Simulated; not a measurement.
fac-Cr(maa)3 (C15H21CrO9), relaxed as a quartet with UKS PBE-D4/def2-SVP, starting from the GFN2-xTB geometry. Force threshold 0.03 eV/Å.

Single mean-field runs in def2-SVP are fitted with def2-universal-jkfit.

Start:

```xyz
46

Cr   -0.200    0.250   -0.082
O    -0.341    1.929    0.893
C    -0.483    2.133    2.132
C    -0.617    3.577    2.565
C    -0.518    1.135    3.099
C    -0.411   -0.233    2.792
O    -0.468   -1.052    3.868
C    -0.368   -2.440    3.597
O    -0.273   -0.747    1.661
H     0.258    4.133    2.234
H    -1.487    4.012    2.077
H    -0.720    3.663    3.641
H    -0.635    1.389    4.139
H    -0.456   -2.938    4.560
H     0.593   -2.673    3.132
H    -1.169   -2.760    2.925
O    -0.103    1.196   -1.781
C     0.901    1.674   -2.381
C     0.624    2.410   -3.674
C     2.215    1.564   -1.938
C     2.568    0.911   -0.746
O     3.896    0.906   -0.484
C     4.290    0.261    0.715
O     1.801    0.352    0.068
H     0.101    1.747   -4.360
H    -0.033    3.253   -3.467
H     1.539    2.766   -4.134
H     3.019    1.992   -2.512
H     5.373    0.347    0.757
H     3.989   -0.789    0.704
H     3.834    0.747    1.581
O    -2.138    0.118   -0.219
C    -2.847   -0.751   -0.802
C    -4.344   -0.526   -0.772
C    -2.348   -1.876   -1.450
C    -0.976   -2.165   -1.534
O    -0.686   -3.305   -2.203
C     0.690   -3.628   -2.313
O    -0.030   -1.493   -1.068
H    -4.678   -0.475    0.262
H    -4.567    0.431   -1.238
H    -4.876   -1.318   -1.289
H    -3.020   -2.576   -1.918
H     0.734   -4.554   -2.882
H     1.133   -3.766   -1.324
H     1.232   -2.833   -2.832
```

(1) Estimate the energy that the relaxation releases and the steps that it takes.

(2) Does the start keep its bonding and symmetry?

(3) Predict the relaxed structure.

Results:

(1) 0.29 eV, in 5 steps; 39 s on 2 threads of AMD EPYC 7R13 on a shared host and a share (18 GiB) of an NVIDIA H100 80GB HBM3. No frequencies were taken in this run, so the end may be a saddle point.

(2) By distances, no bond broke or formed. The bond that changes most is O2–C3, from 1.26 to 1.29 Å (atoms count from 1). Point group C3 at the start, C3 at the end, both within 0.05 Å.

(3) 
| atom | x (Å) | y (Å) | z (Å) |
| --- | --- | --- | --- |
| Cr1 | -0.206 | 0.258 | -0.085 |
| O2 | -0.327 | 1.950 | 0.851 |
| C3 | -0.466 | 2.140 | 2.119 |
| C4 | -0.583 | 3.590 | 2.526 |
| C5 | -0.515 | 1.133 | 3.092 |
| C6 | -0.412 | -0.247 | 2.773 |
| O7 | -0.474 | -1.083 | 3.832 |
| C8 | -0.382 | -2.480 | 3.543 |
| O9 | -0.269 | -0.758 | 1.623 |
| H10 | 0.308 | 4.145 | 2.167 |
| H11 | -1.462 | 4.040 | 2.021 |
| H12 | -0.682 | 3.720 | 3.619 |
| H13 | -0.638 | 1.396 | 4.150 |
| H14 | -0.472 | -2.996 | 4.515 |
| H15 | 0.588 | -2.728 | 3.066 |
| H16 | -1.194 | -2.803 | 2.859 |
| O17 | -0.149 | 1.182 | -1.786 |
| C18 | 0.887 | 1.657 | -2.390 |
| C19 | 0.584 | 2.373 | -3.685 |
| C20 | 2.209 | 1.557 | -1.938 |
| C21 | 2.558 | 0.901 | -0.727 |
| O22 | 3.878 | 0.893 | -0.443 |
| C23 | 4.260 | 0.248 | 0.774 |
| O24 | 1.773 | 0.335 | 0.091 |
| H25 | 0.037 | 1.687 | -4.365 |
| H26 | -0.097 | 3.225 | -3.480 |
| H27 | 1.494 | 2.745 | -4.190 |
| H28 | 3.025 | 1.997 | -2.524 |
| H29 | 5.359 | 0.346 | 0.836 |
| H30 | 3.971 | -0.823 | 0.768 |
| H31 | 3.781 | 0.728 | 1.651 |
| O32 | -2.138 | 0.154 | -0.185 |
| C33 | -2.847 | -0.744 | -0.780 |
| C34 | -4.337 | -0.504 | -0.722 |
| C35 | -2.344 | -1.871 | -1.443 |
| C36 | -0.955 | -2.153 | -1.530 |
| O37 | -0.643 | -3.283 | -2.199 |
| C38 | 0.748 | -3.590 | -2.311 |
| O39 | -0.003 | -1.467 | -1.050 |
| H40 | -4.658 | -0.433 | 0.338 |
| H41 | -4.567 | 0.476 | -1.188 |
| H42 | -4.917 | -1.296 | -1.230 |
| H43 | -3.032 | -2.579 | -1.922 |
| H44 | 0.805 | -4.527 | -2.896 |
| H45 | 1.209 | -3.734 | -1.312 |
| H46 | 1.298 | -2.779 | -2.831 |
Bond lengths: 12 × C–O 1.27 to 1.43 Å; 9 × C–C 1.40 to 1.51 Å; 6 × Cr–O 1.94 to 1.99 Å; 21 × C–H 1.10 to 1.11 Å.
